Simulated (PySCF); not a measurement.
Geometries of 2 isomers of CH5BF3N, from PySCF, PBE0-D3(BJ)/def2-SVP geometry optimisation, gas phase. One conformer each, no zero-point energy, no frequencies.

Problem. Which is lower in electronic energy at this level?
A.
```xyz
11
angstrom
N     -1.195   -0.248   -0.448
B      0.392   -0.555   -0.381
C      0.923    0.561    0.646
F      2.231    0.524    0.899
F      0.641    1.824    0.210
F      0.287    0.477    1.853
H     -1.607   -0.324    0.485
H     -1.356    0.707   -0.778
H     -1.679   -0.893   -1.072
H      0.525   -1.681    0.061
H      0.840   -0.392   -1.502
```
B.
```xyz
11
angstrom
B     -0.294   -0.402   -1.261
N     -0.205   -0.439    0.400
C      0.481    0.721    0.981
H      0.261   -1.313    0.649
H     -1.165   -0.513    0.742
H      0.518    0.669    2.078
H      1.497    0.759    0.570
H     -0.053    1.625    0.665
F      1.009   -0.359   -1.678
F     -1.006    0.733   -1.540
F     -0.944   -1.565   -1.575
```

Solution. B. That is B(NH2Me)F3, `CN->B(F)(F)F`, 110.3 kcal/mol below the other.

| SMILES | atoms numbered as above | E (Eh) | relative (kcal/mol) | relative (kJ/mol) | dipole (D) |
| --- | --- | --- | --- | --- | --- |
| CN->B(F)(F)F | – | -419.71764 | 0.0 | 0.0 | 6.27 |
| [NH3+][BH2-]C(F)(F)F | [NH3+:1][BH2-:2][C:3]([F:4])([F:5])[F:6] | -419.54184 | 110.3 | 461.6 | 6.20 |

Timing: of two timed runs behind this (PBE0-D3(BJ)/def2-SVP geometry optimisation; inputs of 11 atoms), the shorter took 24 s of wall time and the longer 45 s, on one thread of Arm Neoverse V1 (where recorded). Some hosts were shared with other jobs.
